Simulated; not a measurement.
All-electron atom: At64+ in [Ar] 3d3.

Calculated with a radial shooting solver on a logarithmic mesh with Libxc functionals: Dirac Kohn-Sham, PBE, spin-unpolarised, spherical densities, point nucleus; open shells fill j = l - 1/2 first.

Energy parts (hartree):
part                       energy
total                 -18595.9730
kinetic                22633.8615
electron-nucleus      -43193.4416
Hartree                 2200.5321
exchange-correlation    -236.9251

Orbitals (lengths in bohr, moments of r in powers of bohr):
[
 {"orbital": "1s1/2", "occ.": "2", "eigenvalue (hartree)": "-3696.704", "<1/r>": "107.4"},
 {"orbital": "2s1/2", "occ.": "2", "eigenvalue (hartree)": "-810.5496", "<1/r>": "26.90"},
 {"orbital": "2p1/2", "occ.": "2", "eigenvalue (hartree)": "-787.4367", "<1/r>": "26.77"},
 {"orbital": "2p3/2", "occ.": "4", "eigenvalue (hartree)": "-690.7058", "<1/r>": "20.94"},
 {"orbital": "3s1/2", "occ.": "2", "eigenvalue (hartree)": "-309.8232", "<1/r>": "10.40"},
 {"orbital": "3p1/2", "occ.": "2", "eigenvalue (hartree)": "-300.6187", "<1/r>": "10.30"},
 {"orbital": "3p3/2", "occ.": "4", "eigenvalue (hartree)": "-275.9756", "<1/r>": "8.738"},
 {"orbital": "3d3/2", "occ.": "3", "eigenvalue (hartree)": "-263.0287", "<1/r>": "8.604"},
 {"orbital": "3d5/2", "occ.": "0", "eigenvalue (hartree)": "-257.5683", "<1/r>": "8.265"},
 {"orbital": "4s1/2", "occ.": "0", "eigenvalue (hartree)": "-160.5200", "<1/r>": "5.303"},
 {"orbital": "4p1/2", "occ.": "0", "eigenvalue (hartree)": "-156.5104", "<1/r>": "5.246"},
 {"orbital": "4p3/2", "occ.": "0", "eigenvalue (hartree)": "-147.2016", "<1/r>": "4.657"}
]

The highest occupied level is 3d3/2 at -7157.4 eV. For comparison, the ionisation energy in NIST's Atomic Spectra Database is 7230 eV (theoretical). In exact Kohn-Sham theory the highest level is minus the ionisation energy, but local and semilocal functionals leave it too shallow, through self-interaction and a potential that decays too fast; potentials with the right tail come closer. The density falls to 0.001 e/bohr^3 at r = 0.52 bohr. Summed over all electrons, <r^2> = 0.3304 bohr^2, which gives a Langevin (diamagnetic) susceptibility term of -0.262 x 10^-6 cm^3/mol.

Beside tabulated values, note that spin-unpolarised runs miss the spin-polarisation part of the exchange energy of open shells.

The calculation behind this needed 0.08 s of wall time on one thread (processor not recorded).
